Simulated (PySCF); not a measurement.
Results of a calculation; reference values are marked as such.
## CH9FGePSi2

CH9FGePSi2 is a small molecule (built as: Ge site whose three back bonds go to CH2SiH3, F, PHSiH3), neutral, doublet. The structure, one conformer, was relaxed in the gas phase by PBE0-D3(BJ)/def2-SVP. No frequency run checks that it is a minimum.

SMILES: [F][Ge]([CH2][SiH3])[PH][SiH3]

Coordinates in Å:
```
Ge1     1.044    0.140    1.140
C2      0.923    1.921    0.321
Si3     0.152    1.812   -1.403
F4      1.598   -0.842   -0.231
P5     -1.108   -0.687    1.587
Si6    -0.961   -2.523    0.256
H7      1.929    2.367    0.253
H8      0.313    2.551    0.989
H9     -1.004    0.864   -1.383
H10    -0.351    3.159   -1.821
H11     1.159    1.341   -2.394
H12    -0.759   -1.370    2.792
H13     0.267   -3.336    0.481
H14    -2.159   -3.354    0.587
H15    -1.055   -2.069   -1.158
```

EPR values by unrestricted B3LYP, IGLO-III on C F P Si, def2-TZVP-core on Ge, pcH-1 on H (-core: s and p functions uncontracted, three tight s functions added).

**Question.** Predict g and the largest hyperfine couplings. Where does the spin sit?

**Answer.** g = 1.9903, 2.0041, 2.0196. The spin sits on Ge1 (64 %, bonded to 1 C + 1 F + 1 P) by Mulliken populations.
```
atom  isotope  isotropic (MHz)  dipolar, principal values (MHz)
  F4      19F             97.1            -113.5, -103.9, 217.4
 Ge1     73Ge           -231.3                -52.4, 25.0, 27.4
  P5      31P            -34.5              -85.5, -77.0, 162.5
  C2      13C             43.1                -10.7, -9.9, 20.6
 Si3     29Si            -21.8                   -7.1, 3.1, 4.0
 H10       1H             24.1                  -1.2, -0.4, 1.5
```

**Question.** How do the isotropic couplings move with BHandHLYP?

**Answer.** F4 97.1 to 120.4 MHz, Ge1 -231.3 to -253.3 MHz, P5 -34.5 to -37.9 MHz, C2 43.1 to 46.0 MHz.

Hyperfine couplings lack scalar relativity, which matters from Cu on.

The 2 runs behind this took 17 min in all, one thread each of Arm Neoverse N1 on a shared host, launched as `OMP_NUM_THREADS=1 python cluster_run.py task.json out`.
